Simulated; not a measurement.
Species: the actinium ion Ac+. Configuration: [Rn] 7s2.

All-electron calculation, Dirac Kohn-Sham, PBE, spin-unpolarised, spherical densities, finite nucleus; Fermi nuclear charge, rms radius 5.6697 fm. Program: a radial shooting solver on a logarithmic mesh with Libxc functionals.

Energy parts (eV):
part                       energy
total                  -701326.54
kinetic                 843604.30
electron-nucleus      -1795645.30
Hartree                 262963.46
exchange-correlation    -12249.00

Orbitals (lengths in bohr, moments of r in powers of bohr; <r^-3> diverges for s and p1/2; r(90%) holds 90 % of the orbital's charge):
orbital  occ.  eigenvalue (eV)   <1/r>       <r^4>  r(90%)  <r^-3>  small-component weight
1s1/2       2        -106764.0   115.6   2.337e-07  0.0265       -                1.18e-01
2s1/2       2        -19696.11   29.03  0.00003224  0.0938       -                2.76e-02
2p1/2       2        -18987.27   29.00  0.00001859  0.0815       -                2.77e-02
2p3/2       4        -15737.81   21.93  0.00003335  0.0945   31330                2.38e-02
3s1/2       2        -4915.977   10.60    0.001150   0.228       -                9.42e-03
3p1/2       2        -4590.594   10.51   0.0009800   0.220       -                9.38e-03
3p3/2       4        -3848.649   8.649    0.001502   0.244    7660                8.22e-03
3d3/2       4        -3321.305   8.552   0.0009602   0.219    1358                8.11e-03
3d5/2       6        -3168.207   8.163    0.001087   0.226    1065                7.81e-03
4s1/2       2        -1226.454   4.534     0.02383   0.484       -                3.37e-03
4p1/2       2        -1080.733   4.426     0.02448   0.488       -                3.27e-03
4p3/2       4        -890.6876   3.785     0.03630   0.538    1980                2.82e-03
4d3/2       4        -655.2235   3.600     0.03908   0.550   326.3                2.61e-03
4d5/2       6        -619.9834   3.464     0.04368   0.566   249.2                2.50e-03
4f5/2       6        -311.4609   3.180     0.05057   0.587   59.82                2.16e-03
4f7/2       8        -302.5854   3.129     0.05346   0.595   56.21                2.11e-03
5s1/2       2        -268.3571   1.980      0.4606    1.01       -                1.03e-03
5p1/2       2        -213.4301   1.868      0.5672    1.07       -                9.44e-04
5p3/2       4        -170.8186   1.633      0.8522    1.18   441.7                7.96e-04
5d3/2       4         -90.4985   1.402       1.577    1.38   58.17                6.11e-04
5d5/2       6         -84.3276   1.353       1.788    1.43   43.82                5.78e-04
6s1/2       2         -47.3457  0.8265       11.71    2.27       -                2.43e-04
6p1/2       2         -32.0427  0.7277       19.51    2.58       -                1.92e-04
6p3/2       4         -25.2195  0.6348       31.74    2.92   68.69                1.52e-04
7s1/2       2          -9.2527  0.3194       434.0    5.63       -                4.15e-05

The highest occupied level is 7s1/2 at -9.253 eV. Summed over all electrons, <r^2> = 87.78 bohr^2, which gives a Langevin (diamagnetic) susceptibility term of -69.5 x 10^-6 cm^3/mol.

Cost: the run behind this took 0.17 s of wall time on one thread (processor not recorded).
